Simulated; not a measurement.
Reactions of C₂H₉BN₂, SMILES `CN(C)BN`.

Isolated molecules relaxed with PBE0-D4/def2-TZVP; ΔE leaves out vibrations. CCSD(T)/CBS adds triple-zeta CCSD(T) − MP2 to the extrapolated MP2 energy (def2 sets, frozen cores). This one scheme is used for every species. Elements past krypton have def2 core potentials. For In, Ti outer-core shells are correlated without core-valence functions, which leaves a few kJ/mol of doubt a bond. Scalar relativity is left out up to krypton. One conformer a species, not always the lowest.

Task: Order these by ΔE at CCSD(T)/CBS, lowest first. (Best estimate.)
A. `CN(C)BN` + `C[O][InH][Cl]` → `C[O][In]([CH3])[Cl]` + `CNBN`
B. `CN(C)BN` + H₂ → `BN` + `CNC`
C. `CN(C)BN` + `[SH][Ti]([Cl])([Cl])[Cl]` → `C[S][Ti]([Cl])([Cl])[Cl]` + `CNBN`
D. `CN(C)BN` + `F[SiH2]P` → `C[SiH](F)P` + `CNBN`
E. `CN(C)BN` + `NC=O` → `NBNC=O` + `CNC`
F. `CN(C)BN` + H–F → `CF` + `CNBN`

Result: D (-18.1 kcal/mol), A (-14.3 kcal/mol), C (-5.1 kcal/mol), E (+4.7 kcal/mol), F (+8.2 kcal/mol), B (+18.9 kcal/mol).

Largest T1 diagnostic: 0.026, for `[SH][Ti]([Cl])([Cl])[Cl]`, so its coupled-cluster energy is less sure.

Wall times of runs on species here (2 to 14 atoms): PBE0-D4/def2-TZVP relaxation (15 runs), 0.15 s to 2.4 min each; PBE0-D4/def2-TZVP vibrational analysis (14 runs), 0.15 s to 4.6 min each. They ran on 2 to 8 threads of various AMD EPYC and Arm Neoverse processors (where recorded). Some hosts were shared, and the program was a development build.
